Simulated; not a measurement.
Kinetic energies: the exact non-interacting value of the Kohn-Sham orbitals and orbital-free approximations, as 100 (|E| - |E exact|)/|E exact|, negative where the magnitude is too small. Species: Fr+ [Rn]; He+ 1s1; Tl19+ [Kr] 4d10 4f14 5s2. Calculated with a radial shooting solver on a logarithmic mesh with Libxc functionals: non-relativistic Kohn-Sham, PBE, spin-polarised, spherical densities, point nucleus. Every spin shell is full or empty, so the densities are truly spherical. Functionals are evaluated on that one density, not self-consistently.

[
 {"functional": "exact (hartree)", "Fr+": "22474.7", "He+": "1.98786", "Tl19+": "18831.0"},
 {"functional": "Thomas-Fermi", "Fr+": "-4.48", "He+": "-8.61", "Tl19+": "-4.65"},
 {"functional": "von Weizsacker", "Fr+": "-65.59", "He+": "0.00", "Tl19+": "-64.40"},
 {"functional": "TF + vW", "Fr+": "+29.93", "He+": "+91.39", "Tl19+": "+30.95"},
 {"functional": "TF + vW/9", "Fr+": "-0.65", "He+": "+2.50", "Tl19+": "-0.70"},
 {"functional": "TF + vW/5", "Fr+": "+2.41", "He+": "+11.39", "Tl19+": "+2.47"},
 {"functional": "revAPBEK", "Fr+": "+0.19", "He+": "+2.78", "Tl19+": "+0.17"},
 {"functional": "Perdew 92", "Fr+": "-0.65", "He+": "+2.52", "Tl19+": "-0.69"},
 {"functional": "Pearson", "Fr+": "-0.80", "He+": "-2.55", "Tl19+": "-0.87"},
 {"functional": "LKT", "Fr+": "+15.43", "He+": "+62.22", "Tl19+": "+16.03"},
 {"functional": "PG1", "Fr+": "+12.02", "He+": "+54.85", "Tl19+": "+12.51"},
 {"functional": "DePristo-Kress", "Fr+": "-0.18", "He+": "+2.54", "Tl19+": "-0.22"}
]

Cost: 3 timed runs behind this took 0.04 to 0.24 s of wall time each, on one thread (processor not recorded).
